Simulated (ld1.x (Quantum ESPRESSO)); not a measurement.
## Ra: one change to a TM potential, before and after

```json
{"Element": "Ra", "Generator": "ld1.x (Quantum ESPRESSO) 7.5", "Type": "norm-conserving Troullier–Martins (Kleinman–Bylander form)", "Functional": "PBE", "Relativity": "scalar-relativistic", "Frozen core": "[Rn]", "Valence charge": "2", "Reference configuration": "6d0 7s1.75 7p0.25", "Partial waves": "7s (bound): rc 3.55 bohr; 7p (bound): rc 3.40 bohr; 6d (bound, empty): rc 4.20 bohr", "Local potential": "all-electron potential smoothed inside 2.80 bohr (lloc = -2)", "Core correction": "Bessel-smoothed model core inside 2.25 bohr"}
```

Change: core correction none.

Cutoffs: the cutoffs (Ry, on a coarse ladder) from which the occupation-weighted sum of valence levels, in a spherical-Bessel basis at the reference potential, stays within 10 and 1 mRy of its value at 400 Ry; they do not see the model core or the augmentation charge, which bear on the density cutoff. Errors are all-electron minus pseudo energies relative to the spin-unpolarised reference configuration.

**Question.** What does the change do?

**Answer.** The potential gets neither clearly harder nor softer (6 Ry and 21 Ry → 6 Ry and 21 Ry); both files keep a bound ghost (p, s); the number of tests that count goes from 6 to 5; of the 5 tests that both files solve, the error grows in 4 and shrinks in 1 by more than 15 % and 0.3 meV (median size 7.8 → 9.0 meV).

| quantity | base | changed |
| --- | --- | --- |
| cutoff, loose | 6 Ry | 6 Ry |
| cutoff, tight | 21 Ry | 21 Ry |
| bound ghosts | p, s | p, s |
| tests counted (converged, no solver errors) | 6 of 7 | 5 of 7 |
| error for 6d0 7s2 7p0, meV [ΔE -0.57 eV] | -0.8 | +5.6 |
| error for 6d0 7s1 7p0, meV [ΔE 4.87 eV] | -16 | +9.0 |
| error for 6d0 7s1.5 7p0, meV [ΔE 1.60 eV] | -2.7 | +3.8 |
| error for 6d0.5 7s1.5 7p0, meV [ΔE 0.42 eV] | -7.8 | +55 |
| error for 6d1 7s1 7p0, meV [ΔE 1.41 eV] | -21 | +126 |
| s: phases at 4.56 bohr within 0.05 rad from the reference energy up to (Ry; the scan ends near 5) | 1.2 | 1.2 |
| p: phases at 4.56 bohr within 0.05 rad from the reference energy up to (Ry; the scan ends near 5) | -0.1 | -0.1 |
| d: phases at 4.56 bohr within 0.05 rad from the reference energy up to (Ry; the scan ends near 5) | 1.0 | 1.0 |

Base: Tests not counted: 6d0 7s0 7p1 (solver errors, printed error -1.8 eV). Changed file: Tests not counted: 6d0 7s1 7p1 (solver errors, printed error -6.5 eV); 6d0 7s0 7p1 (solver errors, printed error -1.3 eV). A true bound ghost makes a file unfit for plane-wave use even where its test errors are small: the radial tests pick states by their node count and pass the ghost by. Where a test does run into it, the solver fails or the error is huge.

Run times: of two timed runs behind this, the shorter took 2.5 s of wall time and the longer 3.1 s, on one thread (processor not recorded).
